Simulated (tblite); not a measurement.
Parent: `[CH2:1]=[CH:2][O:3][Si@H:4]([Cl:5])[CH2:6][Cl:7]` with C1–C2–O3–Si4 166°, C2–O3–Si4–Cl5 175°, O3–Si4–C6–Cl7 -65°, C3H6Cl2OSi.

Structures optimised with GFN2-xTB, isolated species. One conformer each, not checked by frequencies here.

```csv
coordinate of the parent,value
C1=C2,1.319 Å
C2–O3,1.359 Å
O3–Si4,1.614 Å
Si4–Cl5,1.997 Å
Si4–C6,1.917 Å
C6–Cl7,1.790 Å
C1–C2–O3,121.6°
C2–O3–Si4,135.4°
O3–Si4–Cl5,102.9°
O3–Si4–C6,111.9°
Cl5–Si4–C6,108.7°
Si4–C6–Cl7,110.1°
```

Question: How does the shared frame change in `[CH2:1]=[CH:2][O:3][Si@@H:4]([Cl:5])[CH:6]([Cl:7])[Cl:8]` with C1–C2–O3–Si4 -1°, C2–O3–Si4–Cl5 170°, O3–Si4–C6–Cl7 63°, C3H5Cl3OSi? Atoms pair as C1 = C1, C2 = C2, O3 = O3, Si4 = Si4, Cl5 = Cl5, C6 = C6, Cl7 = Cl7 (parent first).

Answer: 
| parent | relative | value in the relative | change |
| --- | --- | --- | --- |
| C1=C2 | C1=C2 | 1.318 Å | -0.001 |
| C2–O3 | C2–O3 | 1.357 Å | -0.002 |
| O3–Si4 | O3–Si4 | 1.613 Å | -0.001 |
| Si4–Cl5 | Si4–Cl5 | 1.989 Å | -0.008 |
| Si4–C6 | Si4–C6 | 1.936 Å | +0.019 |
| C6–Cl7 | C6–Cl7 | 1.780 Å | -0.010 |
| C1–C2–O3 | C1–C2–O3 | 126.0° | +4.4 |
| C2–O3–Si4 | C2–O3–Si4 | 138.0° | +2.6 |
| O3–Si4–Cl5 | O3–Si4–Cl5 | 102.7° | -0.2 |
| O3–Si4–C6 | O3–Si4–C6 | 110.3° | -1.6 |
| Cl5–Si4–C6 | Cl5–Si4–C6 | 107.1° | -1.6 |
| Si4–C6–Cl7 | Si4–C6–Cl7 | 111.3° | +1.2 |

Of the parent's bonds, Si4–C6 changes most (+0.019 Å). Bonds of the relative outside the shared frame: C6–Cl8 1.781 Å. Point group C1 → C1.

Question: How does the shared frame change in `[CH2:1]=[CH:2][O:3][SiH:4]([CH2:5][Cl:6])[CH2:7][Cl:8]` with C1–C2–O3–Si4 -4°, C2–O3–Si4–C5 178°, O3–Si4–C5–Cl6 61°, O3–Si4–C7–Cl8 179°, C4H8Cl2OSi? Atoms pair as C1 = C1, C2 = C2, O3 = O3, Si4 = Si4, C6 = C5, Cl7 = Cl6 (parent first).

Answer: 
```tsv
parent	relative	value in the relative	change
C1=C2	C1=C2	1.319 Å	0.000
C2–O3	C2–O3	1.349 Å	-0.010
O3–Si4	O3–Si4	1.623 Å	+0.009
Si4–C6	Si4–C5	1.905 Å	-0.012
C6–Cl7	C5–Cl6	1.783 Å	-0.007
C1–C2–O3	C1–C2–O3	126.1°	+4.5
C2–O3–Si4	C2–O3–Si4	134.3°	-1.1
O3–Si4–C6	O3–Si4–C5	102.6°	-9.3
Si4–C6–Cl7	Si4–C5–Cl6	109.6°	-0.5
```

Of the parent's bonds, Si4–C6 changes most (-0.012 Å). Bonds of the relative outside the shared frame: Si4–C7 1.913, C7–Cl8 1.786 Å. Point group C1 → C1.

Question: How does the shared frame change in `[Cl:1]/[CH:2]=[CH:3]/[O:4][Si@H:5]([Cl:6])[CH2:7][Cl:8]` with C2–C3–O4–Si5 -3°, C3–O4–Si5–Cl6 56°, O4–Si5–C7–Cl8 -58°, C3H5Cl3OSi? Atoms pair as C1 = C2, C2 = C3, O3 = O4, Si4 = Si5, Cl5 = Cl6, C6 = C7, Cl7 = Cl8 (parent first).

Answer: 
| parent | relative | value in the relative | change |
| --- | --- | --- | --- |
| C1=C2 | C2=C3 | 1.326 Å | +0.007 |
| C2–O3 | C3–O4 | 1.346 Å | -0.013 |
| O3–Si4 | O4–Si5 | 1.623 Å | +0.009 |
| Si4–Cl5 | Si5–Cl6 | 2.014 Å | +0.017 |
| Si4–C6 | Si5–C7 | 1.916 Å | -0.001 |
| C6–Cl7 | C7–Cl8 | 1.789 Å | -0.001 |
| C1–C2–O3 | C2–C3–O4 | 124.9° | +3.3 |
| C2–O3–Si4 | C3–O4–Si5 | 137.5° | +2.1 |
| O3–Si4–Cl5 | O4–Si5–Cl6 | 112.1° | +9.2 |
| O3–Si4–C6 | O4–Si5–C7 | 112.4° | +0.5 |
| Cl5–Si4–C6 | Cl6–Si5–C7 | 106.6° | -2.1 |
| Si4–C6–Cl7 | Si5–C7–Cl8 | 109.7° | -0.4 |

Of the parent's bonds, Si4–Cl5 changes most (+0.017 Å). Bonds of the relative outside the shared frame: Cl1–C2 1.713 Å. Point group C1 → C1.

All values are computed, not measured.

Timing: 4 timed runs behind this (GFN2-xTB geometry optimisation; inputs of 13 to 16 atoms) took 0.64 to 2.4 s of wall time each, on one thread of various Arm Neoverse processors. The hosts were shared, so the times are rough.
